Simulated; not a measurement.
The numbers below are computed, except where a source is named.
Species: Cd3+. Configuration: [Kr] 4d9 (the NIST ground configuration). Code: a radial shooting solver on a logarithmic mesh with Libxc functionals. Model: scalar-relativistic Kohn-Sham, PW91, spin-polarised, spherical densities, point nucleus; open shells are filled with parallel spins first (spin-orbit coupling, left out, can overturn this in heavy ions).

Local quantities along the radius. ELF = 1/(1 + alpha^2) is the electron localisation function; alpha = (tau - tau_W)/tau_unif compares the Pauli kinetic energy density with that of the uniform gas (summed over spins). tau is taken from the large components.

```
   r/bohr * ELF (the largest magnitude, 0.999, reaches the edge; | marks zero)
 0.002309 |                                                      *
 0.002982 |                                                      *
 0.003883 |                                                      *
 0.005056 |                                                      *
 0.006584 |                                                      *
 0.008573 |                                                      *
  0.01116 |                                                      *
  0.01454 |                                                     *
  0.01878 |                                                    *
  0.02445 |                                              *
  0.03184 |                               *
  0.04146 |                 *
  0.05398 |                   *
  0.07029 |                                *
  0.09153 |                                         *
   0.1182 |                                    *
    0.154 |                    *
   0.2005 |                   *
    0.261 |                                   *
   0.3399 |                                         *
   0.4426 |                           *
   0.5763 |         *
   0.7444 |                              *
   0.9694 |                                         *
    1.262 |                                   *
    1.644 |                   *
     2.14 |     *
    2.787 |*
    3.629 *
```

On this mesh the ELF has minima near r = 0.047, 0.18, 0.58 bohr, which separate the shells, and maxima near 0.092 (0.76), 0.34 (0.77), 0.97 (0.77).

Cost: the run behind this needed 0.27 s on one thread (processor not recorded).
